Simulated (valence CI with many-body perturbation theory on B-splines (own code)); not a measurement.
Run record, Mt46+

Computed by relativistic CI+MBPT: three valence electrons over a frozen Dirac-Fock core [Kr] 4d10 4f14, a basis of 11 s, 11 p, 9 d, 7 f, 5 g, 2 h, 1 i functions for each j, with the one-electron correlation potential Σ1 (screened to all orders), the two-electron term Σ2, the three-electron term Σ3, Breit, model QED; selected single and double excitations, second order for the rest (own B-spline code, finite nucleus).

Command, and the settings that its task file holds:

```sh
python run_cv.py task.json out
```

```
atom Mt  Z=109  mass_number=277  rms_radius_fm=6.0196
core [Kr] 4d10 4f14
valence 5s2 5p1
avg = 1
basis = L
breit = 1
cap = 40000
capref = 1200
cscale = 1
de = 0.0
dress = 0
eps = 2e-08
h = 0.27
hh = 1
l2 = 3
lcore = 6
maxit = 60
n2 = 5
natural = 1
nlev = 60
nno = [7, 7, 6, 5, 4, 2, 1]
nroot = 26
nsp = [4, 4, 3, 2, 1, 0, 0]
pt2 = 1
qed = 1
rpa = 1
s1 = 1
s2 = 1
s3 = 1
screen = 1
tol = 2e-05
```

Roughly how long does this run take on one core of Intel(R) Xeon(R) Platinum 8375C CPU @ 2.90GHz (Ice Lake), and how much memory?

83 s on 1 thread of Intel(R) Xeon(R) Platinum 8375C CPU @ 2.90GHz (Ice Lake), on a shared host, peak memory 0.67 GiB.

Log. The first blocks belong to the next ion, which gives the ionisation energy. Fields: 2J, parity (1 odd), roots, reference size, generating configurations, candidates as configurations/state functions, variational space P, stored matrix elements, Davidson steps; e2 is the range of second-order energies in hartree. The first line gives the box (bohr), its intervals, the orbitals and the steps of their self-consistent field. Window is the range of levels sought, series limit the energy at which the first omitted orbital would enter, core excitation an estimate of the first excitation out of the core, left out the lowest levels not solved, and shifts from estimates the range by which levels moved from their first estimate, all in cm⁻¹.

```
rmax 4.0 intervals 57 orbitals 81 references ['5s2 5p', '5s 5p2', '5s2 5d', '5s2 5f', '5s 5p 5d'] scf 3 t 1.7
2J=0 par=0 roots 2 ref 18 generators 2 cand 364/364 P 341/341 nnz 0 it 0
2J=0 par=0 roots 2 ref 18 generators 4 cand 41/41 P 366/366 nnz 0 it 0
   second order: generators 4 cand 16/16 e2 -0.00000 -0.00000
reference levels 683, estimated 14, window 2890413 1/cm; series limit 9833670, core excitation 3613016
2J=1 par=1 roots 2 ref 47 generators 3 cand 2837/4246 P 1640/2423 nnz 0 it 4
2J=1 par=1 roots 2 ref 47 generators 7 cand 4867/7557 P 2117/3163 nnz 1.8e+06 it 4
   second order: generators 9 cand 4390/6817 e2 -0.00001 -0.00000
2J=1 par=0 roots 2 ref 48 generators 3 cand 1637/2408 P 1703/2490 nnz 0 it 4
2J=1 par=0 roots 2 ref 48 generators 7 cand 3620/5546 P 2197/3230 nnz 1.9e+06 it 5
   second order: generators 9 cand 4240/6663 e2 -0.00001 -0.00000
2J=3 par=1 roots 2 ref 77 generators 4 cand 5323/11410 P 1958/3718 nnz 2.2e+06 it 4
2J=3 par=1 roots 2 ref 77 generators 7 cand 4710/10269 P 2483/4730 nnz 3.5e+06 it 4
   second order: generators 10 cand 5547/12737 e2 -0.00002 -0.00001
2J=3 par=0 roots 3 ref 79 generators 4 cand 3887/7721 P 2170/4279 nnz 3e+06 it 4
2J=3 par=0 roots 3 ref 79 generators 10 cand 5902/13237 P 2871/5746 nnz 5.2e+06 it 4
   second order: generators 13 cand 6497/15121 e2 -0.00001 -0.00001
2J=5 par=0 roots 2 ref 87 generators 4 cand 4493/10561 P 1878/3968 nnz 2.7e+06 it 4
2J=5 par=0 roots 2 ref 87 generators 9 cand 8148/21763 P 2644/5732 nnz 5.3e+06 it 4
   second order: generators 13 cand 7382/19999 e2 -0.00002 -0.00001
left out: unestimated 4259605, estimated 3895493, shifts from estimates -6 to 5
operators 8.6
```

The Davidson iterations converged.

The last digits are not significant, and no measured levels were compared; by estimate large intervals hold to a few tenths of a per cent, small ones and those within an open d or f shell to about a per cent. The list stops below the first excitations out of the core. The start configuration was taken from a lighter ion of the sequence.

```yaml
Valence_energy: -244.3681 hartree
Ionisation_energy: 2099 eV
Reference_configurations_for_the_orbitals: 5s2 5p, 5s 5p2, 5s2 5d, 5s2 5f, 5s 5p 5d
Radial_orbitals: 81
Box_radius: 4.01 bohr
Largest_variational_space: 5746
Lowest_levels: (5s^2 5p1/2) J=1/2 0, (5s 5p1/2^2) J=1/2 855660, (5s^2 5p3/2) J=3/2 1837300, (5s 5p1/2 5p3/2) J=3/2 [a] 2597000, (5s 5p1/2 5p3/2) J=5/2 2657200, (5s 5p1/2 5p3/2) J=3/2 [b] 2729300, (5s 5p1/2 5p3/2) J=1/2 2734500 cm⁻¹
```

Levels are named by their leading jj configuration (3d3/2^4 stands for four electrons in 3d with j = 3/2), which in mixed levels can hold well under half, so a name can repeat and another be missing. Letters in brackets count levels of one name in rising energy.
